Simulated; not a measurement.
# Molecular dynamics of F3H5OSi2

input.yaml

```yaml
crystal:
  periodic: [false, false, false]
  atoms:
    - { symbol: Si, position_ang: [-0.732, -0.9583, -0.2091] }
    - { symbol: Si, position_ang: [-0.0377, 1.5371, -0.1442] }
    - { symbol: F, position_ang: [-0.4653, -2.1926, -1.1827] }
    - { symbol: F, position_ang: [-0.9444, -1.5402, 1.268] }
    - { symbol: F, position_ang: [-2.2799, -0.7577, -0.6336] }
    - { symbol: H, position_ang: [1.1885, 0.2178, 0.3858] }
    - { symbol: O, position_ang: [1.3068, -1.0205, 0.1514] }
    - { symbol: H, position_ang: [0.9728, 2.0186, 0.8472] }
    - { symbol: H, position_ang: [0.443, 1.9878, -1.4507] }
    - { symbol: H, position_ang: [-1.2316, 2.3015, 0.2056] }
    - { symbol: H, position_ang: [1.7798, -1.5935, 0.7622] }
magnetization:
  spin_polarized: true
basis:
  gaussian: { orbitals: STO-3G }
hamiltonian:
  xc: pbe0
md:
  timestep: 0.5
  n_steps: 150
  ensemble: nve
  temperature: 600.0
  initial_velocities: maxwell_boltzmann
  seed: 577063
```

Launched with:

```bash
$ dft run input.yaml --threads 1 --pin off --max-ram 2048MiB --backend cpu --events-out ev --progress --plain --runs-dir out
```

It starts from a rough guess of a transition structure, not a stationary point.

Output, in part (one step line in 6, the closing report, with atoms numbered from 0):

```
md step     0: t =     0.00 fs  T =   600.0 K  F+E_penalty+E_count = -25688.13714996 eV  E_kin = 0.698004 eV  conserved = -25687.43914596 eV  (26 SCF iters)
md step     6: t =     3.00 fs  T =  1330.1 K  F+E_penalty+E_count = -25688.99981358 eV  E_kin = 1.547402 eV  conserved = -25687.45241146 eV  (27 SCF iters)
md step    12: t =     6.00 fs  T =  1231.9 K  F+E_penalty+E_count = -25688.88675462 eV  E_kin = 1.433134 eV  conserved = -25687.45362060 eV  (26 SCF iters)
md step    18: t =     9.00 fs  T =   804.4 K  F+E_penalty+E_count = -25688.37554516 eV  E_kin = 0.935799 eV  conserved = -25687.43974653 eV  (28 SCF iters)
md step    24: t =    12.00 fs  T =  1536.0 K  F+E_penalty+E_count = -25689.23674028 eV  E_kin = 1.786859 eV  conserved = -25687.44988124 eV  (28 SCF iters)
md step    30: t =    15.00 fs  T =  1400.9 K  F+E_penalty+E_count = -25689.07104070 eV  E_kin = 1.629779 eV  conserved = -25687.44126173 eV  (25 SCF iters)
md step    36: t =    18.00 fs  T =  1066.7 K  F+E_penalty+E_count = -25688.68011841 eV  E_kin = 1.240991 eV  conserved = -25687.43912786 eV  (27 SCF iters)
md step    42: t =    21.00 fs  T =  1425.5 K  F+E_penalty+E_count = -25689.10560112 eV  E_kin = 1.658397 eV  conserved = -25687.44720454 eV  (27 SCF iters)
md step    48: t =    24.00 fs  T =  1537.0 K  F+E_penalty+E_count = -25689.23681749 eV  E_kin = 1.788081 eV  conserved = -25687.44873653 eV  (28 SCF iters)
md step    54: t =    27.00 fs  T =  1087.0 K  F+E_penalty+E_count = -25688.70790113 eV  E_kin = 1.264559 eV  conserved = -25687.44334189 eV  (28 SCF iters)
md step    60: t =    30.00 fs  T =  1606.2 K  F+E_penalty+E_count = -25689.31624510 eV  E_kin = 1.868517 eV  conserved = -25687.44772825 eV  (29 SCF iters)
md step    66: t =    33.00 fs  T =  1682.1 K  F+E_penalty+E_count = -25689.40116859 eV  E_kin = 1.956830 eV  conserved = -25687.44433862 eV  (26 SCF iters)
md step    72: t =    36.00 fs  T =  1298.4 K  F+E_penalty+E_count = -25688.94953362 eV  E_kin = 1.510443 eV  conserved = -25687.43909017 eV  (26 SCF iters)
md step    78: t =    39.00 fs  T =  1496.2 K  F+E_penalty+E_count = -25689.18719682 eV  E_kin = 1.740633 eV  conserved = -25687.44656394 eV  (27 SCF iters)
md step    84: t =    42.00 fs  T =  1854.6 K  F+E_penalty+E_count = -25689.61171104 eV  E_kin = 2.157544 eV  conserved = -25687.45416720 eV  (27 SCF iters)
md step    90: t =    45.00 fs  T =  1111.5 K  F+E_penalty+E_count = -25688.73058992 eV  E_kin = 1.293041 eV  conserved = -25687.43754860 eV  (26 SCF iters)
md step    96: t =    48.00 fs  T =  1559.2 K  F+E_penalty+E_count = -25689.26231707 eV  E_kin = 1.813874 eV  conserved = -25687.44844308 eV  (28 SCF iters)
md step   102: t =    51.00 fs  T =  1762.3 K  F+E_penalty+E_count = -25689.50139063 eV  E_kin = 2.050140 eV  conserved = -25687.45125062 eV  (27 SCF iters)
md step   108: t =    54.00 fs  T =  1038.7 K  F+E_penalty+E_count = -25688.63752442 eV  E_kin = 1.208312 eV  conserved = -25687.42921226 eV  (28 SCF iters)
md step   114: t =    57.00 fs  T =  1661.0 K  F+E_penalty+E_count = -25689.37689759 eV  E_kin = 1.932324 eV  conserved = -25687.44457319 eV  (27 SCF iters)
md step   120: t =    60.00 fs  T =  1730.0 K  F+E_penalty+E_count = -25689.46230675 eV  E_kin = 2.012541 eV  conserved = -25687.44976593 eV  (28 SCF iters)
md step   126: t =    63.00 fs  T =  1077.6 K  F+E_penalty+E_count = -25688.68729994 eV  E_kin = 1.253597 eV  conserved = -25687.43370266 eV  (28 SCF iters)
md step   132: t =    66.00 fs  T =  1776.8 K  F+E_penalty+E_count = -25689.52079144 eV  E_kin = 2.067005 eV  conserved = -25687.45378668 eV  (28 SCF iters)
md step   138: t =    69.00 fs  T =  1391.0 K  F+E_penalty+E_count = -25689.06659423 eV  E_kin = 1.618243 eV  conserved = -25687.44835104 eV  (28 SCF iters)
md step   144: t =    72.00 fs  T =  1262.7 K  F+E_penalty+E_count = -25688.92354185 eV  E_kin = 1.468930 eV  conserved = -25687.45461180 eV  (28 SCF iters)
md step   150: t =    75.00 fs  T =  1586.3 K  F+E_penalty+E_count = -25689.30173207 eV  E_kin = 1.845371 eV  conserved = -25687.45636101 eV  (25 SCF iters)
Total energy: -25689.30174766 eV, -944.0644263924 hartree
Atom 0 at    -0.978331    -0.843016    -0.118733 Å, force    -1.227494     3.061621    -2.707933 eV/Å
Atom 1 at    -0.183398     1.342511    -0.439555 Å, force     0.024198    -0.755077    -0.327563 eV/Å
Atom 2 at     0.005877    -1.560935    -1.323103 Å, force    -0.924431    -0.122578     1.714485 eV/Å
Atom 3 at    -0.990414    -1.567481     1.310906 Å, force     0.338164    -0.787636     0.732059 eV/Å
Atom 4 at    -2.611990    -0.735656    -0.502833 Å, force     1.342303    -0.850128     0.035537 eV/Å
Atom 5 at     1.798133    -2.326760     0.684093 Å, force    -0.899310    -7.338188     0.552262 eV/Å
Atom 6 at     1.889199    -1.424649     0.588729 Å, force     0.257274     7.904985    -1.052438 eV/Å
Atom 7 at     1.209029     1.174666    -0.048180 Å, force    -0.221176     0.640115    -0.072760 eV/Å
Atom 8 at    -0.237877     1.712538    -1.878822 Å, force     0.042242    -0.455879     0.975055 eV/Å
Atom 9 at    -0.864556     2.413134     0.267513 Å, force     0.222728    -0.267867     0.121508 eV/Å
Atom 10 at     1.172455    -1.223786    -0.131440 Å, force     1.045502    -1.029368     0.029788 eV/Å
Dipole moment:    -0.266372    -0.118908    -0.085634 e Å
```

All steps were run. The conserved energy stayed within 3.1 meV per atom of its start (net change -1.6 meV per atom), so there is no drift, though single steps change it by up to 22 meV in the whole system, a sign of fast motions only just resolved. The kinetic energy rose, since the run started high on the potential surface and went downhill. It ends in pieces (F3H3Si2 + H2O), so much of that is their flight and rotation, not heat. A run of 0.075 ps of so small a system gives no equilibrium averages. The orbitals were unrestricted but ended closed-shell. Limits of this set-up: minimal basis.

The planned step would form Si1–O7, Si2–H6 and break Si1–Si2, H6–O7. These pairs go: Si1–O7 2.07 → 3.01 Å, Si2–H6 1.88 → 4.32 Å, Si1–Si2 2.59 → 2.35 Å, H6–O7 1.27 → 0.91 Å. In the last frame they stand as before the step (other bonds may differ from the relaxed reactants and products). It ends as F3H3Si2 + H2O. Pairs count as bonded within 1.25 times the sum of covalent radii (0.12 Å more for H–H).

Last frame:

```xyz
11
Properties=species:S:1:pos:R:3
Si -0.978 -0.843 -0.119
Si -0.183 1.343 -0.440
F 0.006 -1.561 -1.323
F -0.990 -1.567 1.311
F -2.612 -0.736 -0.503
H 1.798 -2.327 0.684
O 1.889 -1.425 0.589
H 1.209 1.175 -0.048
H -0.238 1.712 -1.879
H -0.865 2.413 0.268
H 1.173 -1.224 -0.131
```

Run time: 9.9 min on 1 thread of Arm Neoverse V2 (shared host), peak memory 0.17 GiB.
